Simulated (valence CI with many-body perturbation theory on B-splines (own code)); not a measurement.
**Forbidden lines of Th⁸⁴⁺**

Computed by valence CI with perturbative core correlation (CI+MBPT): four valence electrons over a frozen Dirac-Fock core [He], a basis of 11 s, 11 p, 10 d, 8 f, 5 g, 2 h functions for each j, with the one-electron correlation potential Σ1 (screened to all orders), the two-electron term Σ2, the three-electron term Σ3, Breit, model QED; selected single and double excitations, second order for the rest, scaled by the run's own slope (own B-spline code, finite nucleus).

The last digits are not significant, and no measured levels were compared; by estimate large intervals hold to a few tenths of a per cent, small ones and those within an open d or f shell to about a per cent. Among the levels kept, up to 1000 cm⁻¹ of a level comes from second order outside the variational space, and about a tenth of that is noise between levels of different J, which matters for small intervals.

Lines 1 to 50 of 90 in falling wavelength, among levels below 24341 eV, chosen from the decays that carry over 1 % of a level's rate. Wavelengths and rates use the calculated energies. Electric multipoles are in the length gauge, E1 and E2 with the static RPA response of the core. Weak lines are less certain than strong ones. Lines between different terms over intervals too small for the method are left out, as are lines whose strength nearly cancels.

Levels are named by their leading jj configuration (3d3/2^4 stands for four electrons in 3d with j = 3/2), which in mixed levels can hold well under half, so a name can repeat and another be missing. Letters in brackets count levels of one name in rising energy.

```tsv
λ vac (Å)	Upper	Lower	Type	A (s⁻¹)	Branch %
3.496	(2s 2p1/2 2p3/2^2) J=2 [a]	(2s 2p1/2^2 2p3/2) J=2	M1	3.01e+11	1.3
3.464	(2s^2 2p1/2 2p3/2) J=1	(2s^2 2p1/2^2) J=0	M1	2.66e+11	100.0
3.447	(2s^2 2p1/2 2p3/2) J=2	(2s^2 2p1/2^2) J=0	E2	3.37e+09	100.0
3.421	(2s^2 2p3/2^2) J=2	(2s^2 2p1/2 2p3/2) J=2	M1	2.06e+11	21.6
3.405	(2s^2 2p3/2^2) J=2	(2s^2 2p1/2 2p3/2) J=1	M1	2.04e+11	21.5
3.402	(2s^2 2p3/2 3d5/2) J=4	(2s^2 2p1/2 3d5/2) J=3	M1	1.87e+11	4.3
3.362	(2s^2 2p3/2 3p1/2) J=2	(2s^2 2p1/2 3p1/2) J=1	M1	2.09e+11	1.0
3.327	(2s^2 2p3/2^2) J=0	(2s^2 2p1/2 2p3/2) J=1	M1	4.31e+11	42.8
3.097	(2s 2p1/2^2 2p3/2) J=2	(2s^2 2p1/2^2) J=0	M2	6.21e+08	1.1
0.9414	(2s 2p1/2^2 3p1/2) J=0	(2s 2p1/2^2 2p3/2) J=1	M1	4.70e+11	3.3
0.9348	(2s^2 2p3/2 3p1/2) J=2	(2s^2 2p3/2^2) J=0	E2	1.81e+12	9.0
0.9334	(2s^2 2p1/2 3p1/2) J=1	(2s^2 2p1/2 2p3/2) J=2	E2	4.71e+12	43.7
0.9334	(2s^2 2p1/2 3p1/2) J=1	(2s^2 2p1/2 2p3/2) J=2	M1	3.99e+11	3.7
0.9332	(2s 2p1/2^2 3p1/2) J=0	(2s 2p1/2^2 2p3/2) J=2	E2	9.37e+12	66.8
0.9322	(2s^2 2p1/2 3p1/2) J=1	(2s^2 2p1/2 2p3/2) J=1	E2	4.71e+12	43.7
0.9290	(2s^2 2p3/2 3p1/2) J=1	(2s^2 2p3/2^2) J=2	E2	4.75e+12	21.5
0.9290	(2s^2 2p3/2 3p1/2) J=1	(2s^2 2p3/2^2) J=2	M1	3.97e+11	1.8
0.9289	(2s^2 2p3/2 3p1/2) J=2	(2s^2 2p3/2^2) J=2	E2	6.59e+12	32.6
0.9289	(2s^2 2p3/2 3p1/2) J=2	(2s^2 2p3/2^2) J=2	M1	2.39e+11	1.2
0.9284	(2s^2 2p1/2 3p1/2) J=0	(2s^2 2p1/2 2p3/2) J=2	E2	9.35e+12	51.2
0.9273	(2s^2 2p1/2 3p1/2) J=0	(2s^2 2p1/2 2p3/2) J=1	M1	4.63e+11	2.5
0.8727	(2s 2p1/2 2p3/2 3p3/2) J=4	(2s 2p1/2 2p3/2^2) J=2 [b]	E2	3.66e+11	2.1
0.8649	(2s 2p1/2 2p3/2 3p3/2) J=4	(2s 2p1/2 2p3/2^2) J=3	E2	2.86e+12	16.4
0.8644	(2s^2 2p3/2 3p3/2) J=2	(2s^2 2p3/2^2) J=0	E2	1.96e+12	5.9
0.8644	(2s 2p1/2 2p3/2 3p3/2) J=0 [b]	(2s 2p1/2 2p3/2^2) J=2 [b]	E2	5.53e+12	4.2
0.8643	(2s 2p1/2 2p3/2 3p3/2) J=3 [a]	(2s 2p1/2 2p3/2^2) J=2 [a]	E2	3.13e+12	4.0
0.8638	(2p1/2^2 2p3/2 3p3/2) J=0	(2p1/2^2 2p3/2^2) J=2	E2	9.40e+12	1.1
0.8635	(2s 2p1/2 2p3/2 3p3/2) J=1 [d]	(2s 2p1/2 2p3/2^2) J=2 [b]	E2	3.08e+12	1.3
0.8631	(2s 2p1/2 2p3/2 3p3/2) J=1 [d]	(2s 2p1/2 2p3/2^2) J=1 [a]	E2	2.82e+12	1.2
0.8627	(2s^2 2p1/2 3p3/2) J=2	(2s^2 2p1/2 2p3/2) J=2	E2	3.39e+12	15.1
0.8626	(2s^2 2p1/2 3p3/2) J=1	(2s^2 2p1/2 2p3/2) J=2	E2	2.44e+12	13.8
0.8624	(2s^2 2p3/2 3d5/2) J=4	(2s 2p1/2 2p3/2^2) J=3	E2	3.11e+11	7.1
0.8621	(2s 2p1/2 2p3/2 3p3/2) J=4	(2s 2p1/2 2p3/2^2) J=2 [a]	E2	1.83e+11	1.1
0.8617	(2s^2 2p3/2 3p3/2) J=3	(2s^2 2p3/2^2) J=2	E2	3.88e+12	12.2
0.8617	(2s^2 2p3/2 3p3/2) J=1	(2s^2 2p3/2^2) J=2	E2	3.89e+12	11.6
0.8617	(2s^2 2p1/2 3p3/2) J=2	(2s^2 2p1/2 2p3/2) J=1	E2	1.47e+12	6.6
0.8616	(2s^2 2p1/2 3p3/2) J=1	(2s^2 2p1/2 2p3/2) J=1	E2	2.45e+12	13.8
0.8571	(2s^2 2p3/2 3p3/2) J=0	(2s^2 2p3/2^2) J=2	E2	9.88e+12	24.0
0.8540	(2s 2p1/2 2p3/2 3p3/2) J=0 [b]	(2s 2p1/2 2p3/2^2) J=2 [a]	E2	1.35e+12	1.0
0.8439	(2s 2p1/2 2p3/2 3d5/2) J=5	(2s 2p1/2 2p3/2^2) J=3	M2	4.00e+11	52.6
0.8439	(2s 2p1/2 2p3/2 3d5/2) J=5	(2s 2p1/2 2p3/2^2) J=3	E3	2.34e+10	3.1
0.8405	(2s^2 2p3/2 3d5/2) J=4	(2s^2 2p3/2^2) J=2	M2	3.62e+11	8.3
0.6930	(2s 2p1/2 2p3/2 3p3/2) J=3 [a]	(2s 2p1/2^2 2p3/2) J=2	E2	1.40e+12	1.8
0.6916	(2s 2p1/2 2p3/2 3p3/2) J=4	(2s 2p1/2^2 2p3/2) J=2	E2	3.82e+12	21.9
0.6902	(2s 2p1/2 2p3/2 3p3/2) J=1 [d]	(2s 2p1/2^2 2p3/2) J=1	E2	3.39e+12	1.4
0.6900	(2s^2 2p1/2 3p3/2) J=2	(2s^2 2p1/2^2) J=0	E2	4.97e+12	22.2
0.6900	(2s^2 2p3/2 3d5/2) J=4	(2s 2p1/2^2 2p3/2) J=2	E2	1.61e+12	36.8
0.6900	(2s^2 2p1/2 3p3/2) J=1	(2s^2 2p1/2^2) J=0	M1	2.91e+11	1.6
0.6883	(2s^2 2p3/2 3p3/2) J=3	(2s^2 2p1/2 2p3/2) J=2	E2	2.53e+12	8.0
0.6883	(2s^2 2p3/2 3p3/2) J=1	(2s^2 2p1/2 2p3/2) J=2	E2	5.47e+12	16.3
```

Timing: the run behind this took 1.7 min of wall time on one thread of Arm Neoverse V1. The host was shared with other jobs.
